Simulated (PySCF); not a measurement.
# Dipole moment and polarisability of `N#CCO[SiH]1CCC1`

C5H9NOSi.
Geometry (GFN2-xTB, Å), atoms numbered from 1 in this order:
```xyz
17
C5H9NOSi angstrom
N      4.426   -0.234   -1.338
C      3.596   -0.207   -0.554
C      2.534   -0.175    0.432
O      1.329    0.184   -0.173
Si    -0.105    0.461    0.543
C     -1.421    0.964   -0.724
C     -2.386   -0.086   -0.142
C     -1.399   -0.935    0.685
H      2.457   -1.170    0.892
H      2.804    0.548    1.215
H      0.069    1.269    1.753
H     -1.155    0.746   -1.755
H     -1.805    1.979   -0.689
H     -3.115    0.392    0.511
H     -2.927   -0.652   -0.899
H     -1.782   -1.227    1.659
H     -1.126   -1.846    0.155
```

Level: CAM-B3LYP/def2-SVPD (PySCF), static field, nuclei fixed, core orbitals frozen in the response. The polarisability tensor in these axes (au):

```
x   107.44   0.48  -3.75
y     0.48  75.72  -1.05
z    -3.75  -1.05  81.46
```

Q: What are the eigenvalues, a third of the trace, and Δα (Δα² = ½Σ(αi − αj)² over the three pairs)?

A: Principal values 75.54, 81.10 and 107.98 au; mean 88.21 au = 13.07 Å³ = 14.54 × 10⁻⁴⁰ C²·m²/J; Δα = 30.05 au (34 % of the mean).

Q: What is the dipole moment, and where does it point?

A: (-2.61, -0.17, 3.23) D, 4.15 D in size, pointing from the negative to the positive side. Measured along this direction, the outermost atoms are N1 at the negative end and H16 at the positive end.

Q: Give the eigenvalues of the traceless quadrupole moment Θ = ½Σq(3rr − r²1), origin at the centre of nuclear charge.

A: -22.19, 8.79, 13.40 D·Å. The values depend on the origin, since the dipole doesn't vanish. The electronic extent ⟨r²⟩ about the same centre is 1603 bohr², a root-mean-square distance of 2.57 Å for the 68 electrons.

Q: Directions of the eigenvectors, and the extent of the frame along each?

A: Largest value along (0.99, 0.02, -0.14), where the nuclei span 7.71 Å; middle along (0.14, -0.18, 0.97), 3.59 Å; least along (0.01, 0.98, 0.18), 3.61 Å. 

Q: In a dilute gas of rigid molecules at 350 K, how does the orientational term μ²/3kT compare with the electronic polarisability?

A: In Gaussian units μ²/3kT = 118.99 Å³ against 13.07 Å³, a ratio of 9.10; the Debye molar polarisation (4π/3)N_A(α + μ²/3kT) is 333.1 cm³/mol, leaving out the vibrational part.

Q: Molar refractivity from α?

A: Lorentz–Lorenz: R = (4π/3)N_A α = 2.5225 cm³/(mol·Å³) × 13.07 Å³ = 33.0 cm³/mol, in the limit of long wavelengths.

Q: Sum over states: ᾱ = Σ f/ω², ω in Eh. What share falls to these 8 lowest TDDFT singlets (eV, f)? 6.80, 0.0219; 7.25, 0.0090; 7.38, 0.0266; 7.52, 0.0364; 7.65, 0.0490; 7.74, 0.0185; 7.97, 0.0227; 8.08, 0.0111.

A: They add up to 2.56 au, 2.9 % of the 88.21 au; the largest single term is 0.62 au, from the state at 7.65 eV. Terms in order: 0.35, 0.13, 0.36, 0.48, 0.62, 0.23, 0.27, 0.13 au. Higher excitations give the rest. The strengths listed sum to 0.195.

The structure is a single GFN2-xTB conformer in the gas phase; no vibrational or solvent corrections.

These values come from a run that also computed excited states. Time: 92 s (with the writing of density and orbital grids); peak memory 1.1 GiB. Hardware: one thread, Intel Xeon Platinum 8259CL at 2.50 GHz (x86_64), on a shared host.
